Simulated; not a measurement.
Reactions of CH5FGaN (`[NH2][GaH][CH2]F`).

Program: an electronic-structure code. Geometries: PBE0-D4/def2-TZVP. ΔE: electronic, gas phase. CBS: MP2 limit from def2 TZ/QZ plus the TZ coupled-cluster correction, frozen cores. This one scheme is used for every species. Double bonds are as drawn, so ΔE can hold a change between cis and trans. DFT in def2-TZVPP. B3LYP here is the variant with VWN-RPA as its local correlation; programs differ in this. def2 core potentials past Kr. For Ga, Ti, Y outer-core shells are correlated without core-valence functions, which leaves a few kJ/mol of doubt a bond. Scalar relativity is left out up to krypton. One conformer a species, not always the lowest.

```tsv
reaction	B3LYP-D4 (kJ/mol)	CCSD(T)/CBS(def2) (kJ/mol)
`[NH2][GaH][CH2]F` + `F/C=C/[SiH3]` → `F/C=C(\[SiH3])CF` + `[NH2][GaH2]`	2	5
`[NH2][GaH][CH2]F` + `CC(F)CCl` → `C[CH](F)[GaH][NH2]` + `FCCCl`	5	6
`[NH2][GaH][CH2]F` + `O[SiH3]` → `[NH2][GaH][O][SiH3]` + `CF`	-110	-110
`[NH2][GaH][CH2]F` + `[OH][Ti]([F])([F])[SH]` → `F[CH2][GaH][SH]` + `[NH2][Ti]([OH])([F])[F]`	-34	-32
`[NH2][GaH][CH2]F` + `[SiH3]BOCS` → `[NH2][GaH][BH][SiH3]` + `FCOCS`	162	159
`[NH2][GaH][CH2]F` + `NC=O` → `O=CNCF` + `[NH2][GaH2]`	3	6
`[NH2][GaH][CH2]F` + `[CH3][Y]([CH3])[NH2]` → `[CH3][GaH][CH2]F` + `[CH3][Y]([NH2])[NH2]`	-65	-63
`[NH2][GaH][CH2]F` + `O[SiH2][SiH](F)Cl` → `[NH2][GaH][SiH2]O` + `FC[SiH](F)Cl`	-34	-34
`[NH2][GaH][CH2]F` + `N#C[SiH2]Cl` → `F[CH2][GaH][SiH2]Cl` + `N#CN`	100	124
`[NH2][GaH][CH2]F` + `C[Si](N)(O)Cl` → `[CH3][Ga]([NH2])[CH2]F` + `N[SiH](O)Cl`	20	14
```

Largest T1 diagnostic: 0.024, for `[OH][Ti]([F])([F])[SH]`.

Wall times of runs on species here (5 to 12 atoms): PBE0-D4/def2-TZVPP single point (30 runs), 0.3 to 5.5 s each; PBE0-D4/def2-TZVP vibrational analysis (17 runs), 7 s to 4.7 min each. They ran on 2 to 4 threads of various AMD EPYC, Arm Neoverse and Intel Xeon processors (where recorded). Some hosts were shared, and the program was a development build.
